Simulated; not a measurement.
Results of a calculation; reference values are marked as such.
Charge is removed step by step from the 3s down level of Bh, starting from [Ne] 3s(up 1, down 1) 3p6 3d10 4s2 4p6 4d10 4f14 5s2 5p6 5d10 5f14 6s2 6p6 6d5 7s2. Code: a radial shooting solver on a logarithmic mesh with Libxc functionals. Model: scalar-relativistic Kohn-Sham, BLYP, spin-polarised, spherical densities, finite nucleus; open shells are filled with parallel spins first (spin-orbit coupling, left out, can overturn this in heavy ions); Fermi nuclear charge, rms radius 5.97 fm (estimated from 0.836 A^(1/3) + 0.57 fm).

removed (e),E - E(0) (eV),eigenvalue (eV),E minus straight line (eV)
0,0.000,-8939.7,0.000
0.125,1115.6,-8953.4,-6.068
0.25,2232.9,-8967.2,-10.414
0.375,3352.0,-8981.0,-13.031
0.5,4472.8,-8994.8,-13.914
0.625,5595.3,-9008.7,-13.058
0.75,6719.6,-9022.6,-10.456
0.875,7845.6,-9036.5,-6.105
1,8973.4,-9050.5,0.000

Removing the whole electron costs 8973.4 eV by Delta-SCF, against 8939.7 eV from minus the eigenvalue at the starting occupation. Slater's transition state (half an electron removed) gives 8994.8 eV. Integrating minus the eigenvalue over the occupation (Janak's theorem) gives 8994.9 eV. In this scalar-relativistic scheme the density is built from large components alone, so the theorem holds only approximately. The mean slope of the eigenvalue, de/dn, is 111 eV per electron.

Cost: 9 timed runs behind this took 0.37 to 0.39 s of wall time each (median 0.38 s), on one thread (processor not recorded).
